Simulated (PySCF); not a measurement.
Consider benzotrifluoride, `FC(F)(F)c1ccccc1` (C7H5F3). Coordinates in Å; atoms count from 1 in this order:
```
F     2.6338    0.1784   -1.2890
C     2.1885    0.0232   -0.0355
F     2.7018    1.0214    0.6897
F     2.7092   -1.1202    0.4221
C     0.6860    0.0069    0.0153
C     0.0003   -1.1794   -0.2515
C    -1.3917   -1.1890   -0.2560
C    -2.0987   -0.0164    0.0084
C    -1.4123    1.1658    0.2802
C    -0.0194    1.1799    0.2841
H     0.5601   -2.0956   -0.4494
H    -1.9277   -2.1178   -0.4639
H    -3.1913   -0.0254    0.0059
H    -1.9647    2.0838    0.4935
H     0.5247    2.1004    0.5029
```

Level of theory: ωB97X-D3(BJ)/ma-def2-SVP single points in PySCF, grid level 2; every species was optimised with PBE0-D3(BJ)/def2-SVP. The prefix ma- adds one diffuse s and one diffuse p function on all atoms but H. Zero-point and thermal terms (298.15 K, 1 bar) come from unscaled PBE0-D3(BJ)/def2-SVP harmonic frequencies, with soft modes damped to free rotors in the entropy.

Task: What are the vertical and the adiabatic ionisation energy for forming the radical cation?

Result: 9.96 eV vertical and 9.68 eV adiabatic, the latter with zero-point energy.

Task: Where does the unpaired spin of the relaxed radical cation sit?

Result: C9 (aromatic carbon) 0.47, C6 (aromatic carbon) 0.45 (intrinsic atomic orbital populations).

Task: How far is −ε(HOMO) from the vertical value by ΔSCF?

Result: −ε(HOMO) = 10.15 eV, which is 0.19 eV above the ΔSCF value.

Known limits: ma-def2-SVP is a small basis, whose errors can reach tens of kJ/mol.

The PySCF run behind this (15 atoms in its input) took 42 min of wall time on one thread of Arm Neoverse V2, with a peak memory of 1.2 GiB. The host was shared, so the time is rough.
